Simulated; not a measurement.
`[NH2][Zn][SiH2]F` → `F[SiH]` + `[NH2][ZnH]` at 500 K and 1 bar (silylene formation by 1,1-elimination).

Gas-phase electronic energies from the program, PBE0-D4/def2-TZVP geometries. CCSD(T)/CBS is the MP2 limit (def2-TZVPP, def2-QZVPP) plus CCSD(T) − MP2 in def2-TZVPP, frozen cores. This one scheme is used for every species. Scalar relativity is left out up to krypton. One conformer a species, not always the lowest.

| species | CCSD(T)/CBS energy (Eh) | H − E (kJ/mol) | S (J/(mol·K)) |
| --- | --- | --- | --- |
| `[NH2][Zn][SiH2]F` | -2224.42760 | 161.3 | 418.2 |
| `F[SiH]` | -389.46371 | 40.7 | 260.3 |
| `[NH2][ZnH]` | -1834.88092 | 106.3 | 294.3 |

H − E and S are ideal-gas, rigid-rotor, harmonic terms from PBE0-D4/def2-TZVP, for one conformer and one mirror image of each species. 1 Eh = 2625.50 kJ/mol, R = 8.31446 J/(mol·K).

By hand: ΔE, ΔH, ΔS and ΔG.

ΔE = (-389.46371) + (-1834.88092) − (-2224.42760) = 0.08297 Eh = 217.8 kJ/mol. Δ(H − E) = 40.7 + 106.3 − 161.3 = -14.3, so ΔH = 203.5 kJ/mol. ΔS = 260.3 + 294.3 − 418.2 = 136.4 J/(mol·K). ΔG = 203.5 − 500 × (136.4)/1000 = 135.3 kJ/mol.

By hand: the equilibrium constant, and the temperature at which ΔG would vanish if ΔH and ΔS stayed fixed.

log₁₀ K = −ΔG/(RT ln 10) = -14.1. ΔG = 0 at ΔH/ΔS = 1492 K.

The number of gas molecules changes by +1, which sets the sign of ΔS. A doubt of 5 kJ/mol in ΔE shifts log₁₀ K by 0.5 here. Other conformers and mirror images would add mixing entropy, several J/(mol·K) or more a flexible species. These are equilibria of isolated gas molecules and say nothing of rates. Largest T1 diagnostic: 0.016 (customary marks: 0.02 for closed shells, 0.045 for open ones).

Wall-clock times of runs on species here (3 to 8 atoms): CCSD(T)/def2-TZVPP single point, 0.75 s on 2 threads; PBE0-D4/def2-TZVPP single point (3 runs), 0.4 to 2.2 s each on 2 to 4 threads; CCSD(T)/def2-QZVPP single point, 4.4 s on 2 threads; PBE0-D4/def2-TZVP relaxation (3 runs), 3 to 37 s each on 2 to 4 threads; PBE0-D4/def2-TZVP vibrational analysis (3 runs), 3.7 to 82 s each on 2 to 4 threads. The processor was Arm Neoverse V2 (where recorded). Some hosts were shared, and the program was a development build.
